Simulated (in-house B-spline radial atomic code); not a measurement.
Configurations of Fr⁴⁺, with energies counted from [Xe] 4f14 5d10 6s2 6p3. Method: Dirac-Hartree-Fock, average of configuration, Fermi nucleus of rms radius 5.6951 fm. Calculated with an all-electron radial atomic-structure program (B-spline basis). Energies include first-order Breit, QED and recoil terms.

Occupations are held fixed; configurations that lie above the ionisation limit could autoionise.

```tsv
configuration	E - E(ref) (eV)	highest orbital	its <r> (bohr)
[Xe] 4f14 5d10 6s2 6p2 8s1	34.539	8s1/2	5.866
[Xe] 4f14 5d9 6s2 6p3 7f1	94.82	7f7/2	7.588
[Xe] 4f14 5d9 6s2 6p3 8f1	98.206	8f7/2	11.16
[Xe] 4f14 5d9 6s2 6p3 7g1	99.443	7g7/2	12.37
[Xe] 4f13 5d10 6s2 6p3 9s1	292.13	9s1/2	8.716
[Xe] 4f13 5d10 6s2 6p3 9d1	295.51	9d5/2	11.67
[Xe] 4f13 5d10 6s2 6p3 10g1	300.49	10g7/2	27.5
[Kr] 4d9 4f14 5s2 5p6 5d10 6s2 6p3 7g1	627.02	7g7/2	12.38
```

(1) Order these further configurations by energy, lowest first.
A. [Xe] 4f13 5d10 6s2 6p3 7d1
B. [Kr] 4d9 4f14 5s2 5p6 5d10 6s2 6p3 7s1
C. [Xe] 4f14 5d10 6s2 6p2 7s1
D. [Xe] 4f14 5d9 6s2 6p3 9s1
E. [Xe] 4f14 5d10 6s1 6p4

(2) How far above the reference does [Xe] 4f14 5d10 6s2 6p2 9g1 lie?

(3) How far above the reference does [Kr] 4d9 4f14 5s2 5p6 5d10 6s2 6p3 9g1 lie?

(4) How far above the reference does [Xe] 4f14 5d10 6s2 6p2 7f1 lie?

## Answers

(1) E (19.155 eV), C (21.86 eV), D (94.732 eV), A (285.6 eV), B (602.98 eV).

(2) 47.968 eV; its least bound orbital is 9g7/2 with <r> = 21.93 bohr.

(3) 629.81 eV; its least bound orbital is 9g7/2 with <r> = 21.86 bohr.

(4) 40.746 eV; its least bound orbital is 7f7/2 with <r> = 7.723 bohr.

Cost: 17 timed runs behind this needed 1.6 to 4.8 s of wall time each (median 2 s), on one thread (processor not recorded).
